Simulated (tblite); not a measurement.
Compound: C4H7F2NSi.
Atom-mapped SMILES: `[CH3:1][CH2:2][C@@:3]([F:4])([C:5]#[N:6])[SiH2:7][F:8]` (hydrogens: H9, H10, H11 on C1; H12, H13 on C2; H14, H15 on Si7)

The geometry is computed with GFN2-xTB (gas phase).

Problem. What internal coordinates does the optimisation give?

Solution. 
```tsv
bond	length (bohr)	order
C1–C2	2.876	single
C2–C3	2.897	single
C3–F4	2.654	single
C3–C5	2.725	single
C5≡N6	2.161	triple
C3–Si7	3.667	single
Si7–F8	3.038	single
C1–H9, C1–H10, C1–H11	2.056	single
C2–H12	2.064	single
C2–H13	2.067	single
Si7–H14	2.737	single
Si7–H15	2.741	single
```

Bonds in one row agree within 0.02 bohr and their mean is given. Orders are formal, as drawn. A selection of angles:
```tsv
angle	degrees
C2–C1–H9	110.8
C2–C1–H11	109.8
H9–C1–H10	108.7
H9–C1–H11	108.3
C1–C2–C3	112.1
C1–C2–H12	110.3
C1–C2–H13	110.1
C3–C2–H12	107.8
C3–C2–H13	108.4
H12–C2–H13	108.0
C2–C3–F4	107.8
C2–C3–C5	110.4
C2–C3–Si7	114.7
F4–C3–C5	107.9
F4–C3–Si7	105.6
C5–C3–Si7	110.0
C3–C5–N6	178.1
C3–Si7–F8	104.7
C3–Si7–H14	108.1
C3–Si7–H15	111.3
F8–Si7–H14	107.0
F8–Si7–H15	106.0
H14–Si7–H15	118.6
```

Torsions: C1–C2–C3–F4 180° (antiperiplanar); C2–C3–Si7–F8 33° (synclinal).

The C–C distances run from 1.442 Å (C3–C5, drawn single) to 1.533 Å (C2–C3, drawn single), a spread of 0.091 Å. Of the pairs four or more bonds apart, Si7···H9 is among the closest relative to their van der Waals radii: 2.95 Å, 89 % of the sum of Bondi's values. Si7 (fluorine-bound silicon) is distorted tetrahedral (angles from 104.7° to 118.6°).

Point group: C1 (no symmetry element, even within 0.4 Å). Its GFN2-xTB frequencies are all real (lowest 54 cm⁻¹). The numbers are those of one conformer.

Hardware: an Arm Neoverse V1 with one thread, no GPU, shared host with 32 logical CPUs at a one-minute load of 20. Cost: 0.76 s of wall time. That covers the optimisation of the geometry.
